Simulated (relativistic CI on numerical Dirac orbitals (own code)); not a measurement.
# Line list: Forbidden lines, Cf XLII

Method of calculation: Dirac-Coulomb-Breit CI, separate exchange-only KLI orbitals for each configuration, a model potential for QED, unscaled Slater integrals (own radial code, finite nucleus).

CI space (outside the closed core [Ar] 3d10): 4s2.4p6.4d10.4f11, 4s2.4p6.4d9.4f12, 4s2.4p6.4d10.4f10.5s, 4s2.4p6.4d8.4f13, 4s2.4p6.4d10.4f9.5s2, 4s2.4p6.4d10.4f10.5p, 4s2.4p5.4d10.4f12, 4s2.4p6.4d10.4f9.5s.5p, 4s2.4p6.4d10.4f10.5d, 4s2.4p6.4d10.4f9.5p2, 4s2.4p6.4d9.4f11.5s, 4s2.4p6.4d9.4f10.5s2, 4s.4p6.4d10.4f12, 4s2.4p4.4d10.4f13, 4s2.4p5.4d9.4f13, 4s2.4p6.4d10.4f10.6s, 4p6.4d10.4f13, 4s.4p6.4d9.4f13, 4s.4p6.4d10.4f11.5s, 4s.4p5.4d10.4f13, 4p6.4d10.4f12.5s. Levels of other configurations are missing.

| λ vac (Å) | Lower | Upper | Type | A (s⁻¹) | log gf |
| --- | --- | --- | --- | --- | --- |
| 462.12 | 4s2.4p6.4d10.4f11 4I°_13/2 [6] | 4s2.4p6.4d10.4f11 2K°_13/2 [28] | M1 | 1.43e+04 | -5.19 |
| 526.16 | 4s2.4p6.4d10.4f11 4I°_15/2 [1] | 4s2.4p6.4d10.4f11 2K°_15/2 [12] | M1 | 3.80e+04 | -4.60 |
| 539.90 | 4s2.4p6.4d10.4f11 2K°_15/2 [12] | 4s2.4p6.4d10.4f11 2L°_15/2 [30] | M1 | 3.39e+04 | -4.62 |
| 543.57 | 4s2.4p6.4d10.4f11 2H°_9/2 [8] | 4s2.4p6.4d10.4f11 2G°_7/2 [29] | M1 | 1.67e+04 | -5.23 |
| 544.64 | 4s2.4p6.4d10.4f11 2H°_11/2 [3] | 4s2.4p6.4d10.4f11 2I°_11/2 [17] | M1 | 2.03e+04 | -4.97 |
| 629.20 | 4s2.4p6.4d10.4f11 2P°_3/2 [4] | 4s2.4p6.4d10.4f11 2P°_1/2 [15] | M1 | 3.38e+04 | -5.40 |
| 635.39 | 4s2.4p6.4d10.4f11 2K°_15/2 [12] | 4s2.4p6.4d10.4f11 2K°_13/2 [28] | M1 | 3.22e+04 | -4.56 |
| 641.78 | 4s2.4p6.4d10.4f11 4F°_7/2 [10] | 4s2.4p6.4d10.4f11 4F°_5/2 [26] | M1 | 8.39e+04 | -4.51 |
| 650.65 | 4s2.4p6.4d10.4f11 4S°_3/2 [11] | 4s2.4p6.4d10.4f11 2P°_3/2 [27] | M1 | 6.58e+04 | -4.78 |
| 653.04 | 4s2.4p6.4d10.4f11 4I°_13/2 [6] | 4s2.4p6.4d10.4f11 4I°_11/2 [23] | M1 | 1.16e+05 | -4.05 |
| 663.79 | 4s2.4p6.4d10.4f11 2H°_11/2 [3] | 4s2.4p6.4d10.4f11 4G°_9/2 [13] | M1 | 4.70e+04 | -4.51 |
| 668.79 | 4s2.4p6.4d10.4f11 2P°_3/2 [4] | 4s2.4p6.4d10.4f11 2D°_5/2 [14] | M1 | 2.19e+04 | -5.05 |
| 682.18 | 4s2.4p6.4d10.4f11 4G°_9/2 [13] | 4s2.4p6.4d10.4f11 2G°_7/2 [29] | M1 | 1.86e+04 | -4.98 |
| 702.75 | 4s2.4p6.4d10.4f11 2G°_9/2 [2] | 4s2.4p6.4d10.4f11 4F°_7/2 [10] | M1 | 5.51e+04 | -4.49 |
| 709.76 | 4s2.4p6.4d10.4f11 2H°_9/2 [8] | 4s2.4p6.4d10.4f11 4I°_9/2 [24] | M1 | 4.88e+04 | -4.43 |
| 720.30 | 4s2.4p6.4d10.4f11 2G°_9/2 [2] | 4s2.4p6.4d10.4f11 4G°_11/2 [9] | M1 | 7.43e+03 | -5.16 |
| 730.36 | 4s2.4p6.4d10.4f11 2D°_5/2 [5] | 4s2.4p6.4d10.4f11 4G°_5/2 [21] | M1 | 1.19e+04 | -5.24 |
| 732.69 | 4s2.4p6.4d10.4f11 2D°_5/2 [5] | 4s2.4p6.4d10.4f11 4D°_7/2 [20] | M1 | 1.77e+04 | -4.94 |
| 740.32 | 4s2.4p6.4d10.4f11 4D°_7/2 [20] | 4s2.4p6.4d10.4f11 4D°_5/2 [32] | M1 | 4.64e+04 | -4.64 |
| 742.72 | 4s2.4p6.4d10.4f11 4G°_5/2 [21] | 4s2.4p6.4d10.4f11 4D°_5/2 [32] | M1 | 2.74e+04 | -4.87 |
| 753.29 | 4s2.4p6.4d10.4f11 2D°_5/2 [5] | 4s2.4p6.4d10.4f11 4D°_3/2 [18] | M1 | 4.99e+04 | -4.77 |
| 763.08 | 4s2.4p6.4d10.4f11 4I°_15/2 [1] | 4s2.4p6.4d10.4f11 4I°_13/2 [6] | M1 | 7.19e+04 | -4.06 |
| 767.33 | 4s2.4p6.4d10.4f11 4G°_11/2 [9] | 4s2.4p6.4d10.4f11 4I°_9/2 [24] | M1 | 3.55e+04 | -4.50 |
| 768.50 | 4s2.4p6.4d10.4f11 2L°_17/2 [19] | 4s2.4p6.4d10.4f11 2L°_15/2 [30] | M1 | 2.47e+04 | -4.46 |
| 779.66 | 4s2.4p6.4d10.4f11 2G°_9/2 [2] | 4s2.4p6.4d10.4f11 2H°_9/2 [8] | M1 | 3.31e+04 | -4.52 |
| 807.50 | 4s2.4p6.4d10.4f11 2H°_11/2 [3] | 4s2.4p6.4d10.4f11 4G°_11/2 [9] | M1 | 1.56e+04 | -4.74 |
| 807.61 | 4s2.4p6.4d10.4f11 2P°_3/2 [4] | 4s2.4p6.4d10.4f11 4S°_3/2 [11] | M1 | 4.12e+04 | -4.79 |
| 882.85 | 4s2.4p6.4d10.4f11 2H°_11/2 [3] | 4s2.4p6.4d10.4f11 2H°_9/2 [8] | M1 | 1.39e+04 | -4.79 |
| 891.94 | 4s2.4p6.4d10.4f11 2F°_7/2 [7] | 4s2.4p6.4d10.4f11 4G°_5/2 [21] | M1 | 3.23e+04 | -4.64 |
| 937.29 | 4s2.4p6.4d10.4f11 4G°_11/2 [9] | 4s2.4p6.4d10.4f11 4I°_11/2 [23] | M1 | 8.66e+03 | -4.86 |

Terms are leading LS components. Brackets give the number of a level in order of energy, since labels repeat. The list gives strong lines, with weight on those to low levels, among the lowest 400 of 9817 levels, so that lines to higher ones, which can be the strongest, are missing. Levels whose partners in the same complex of configurations lie outside the list can be far off, and so can their lines. Rates are taken at the computed energies, electric ones in the length gauge.

At this charge energies of transitions that change n are usually good to better than 1 %, and those within a shell (Δn = 0) to a few per cent.

LS names give the leading component of a level, which can be under half, so a name can repeat, a term be missing and a line seem to break the LS rules.

Time and hardware: the calculation behind this needed 24 s of wall time on one thread (processor not recorded).
